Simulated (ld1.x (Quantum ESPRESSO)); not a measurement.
Transferability test, ultrasoft potential for Ag (Z = 47)

Ag, ultrasoft, made with ld1.x (Quantum ESPRESSO) 7.5 (LDA (PZ), scalar-relativistic). Core [Kr], reference 4d10 5s1 5p0. Waves: 5s (bound): rcut 2.10, rcutus 2.35 bohr; 5s channel at 0.45 Ry: rcut 2.10, rcutus 2.35 bohr; 5p (bound, empty): rcut 3.30, rcutus 4.35 bohr; 5p channel at 4.5 Ry: rcut 3.30, rcutus 4.35 bohr; 4d (bound): rcut 1.70, rcutus 1.90 bohr; 4d channel at 2.7 Ry: rcut 1.70, rcutus 1.90 bohr. Local part: all-electron potential smoothed inside 3.15 bohr (lloc = -1). Core correction: none. Augmentation charge: built from norm-conserving waves at rcut, not smoothed further.

Energies are relative to the spin-unpolarised reference configuration 4d10 5s1 5p0; without spin polarisation the order of configurations can differ from experiment. Not all tests gave a result: test run stopped at test 5 of 9 (negative rho). The frozen-core shift is the all-electron ΔE with the core orbitals held at their reference shape minus the fully relaxed ΔE.

Its overlap operator is not positive definite in a basis up to 400 Ry (lowest eigenvalue s -0.53), so the file is unfit for use: the generalised eigenproblem breaks down once the basis is large enough, and its test numbers describe a broken file.

```csv
valence configuration,charge,ΔE all-electron (eV),error AE − PS (meV),frozen-core shift (meV)
4d10 5s0 5p0,+1,8.102,-4.9,+3.2
4d9 5s0 5p0,+2,30.485,-327,+50
4d8 5s0 5p0,+3,66.919,-1550,+312
4d10 5s0 5p1,0,4.021,-2.7,+1.2
```

Levels in the configuration 4d8 5s0 5p0:

```json
{"level": "4d", "all-electron (eV)": "-43.967", "pseudo (eV)": "-45.672"}
```

A Bessel basis up to 400 Ry misses an occupied level by 0.52 Ry, so cutoffs and ghosts were not judged.

The calculation behind this took 2.6 s of wall time on one thread (processor not recorded).
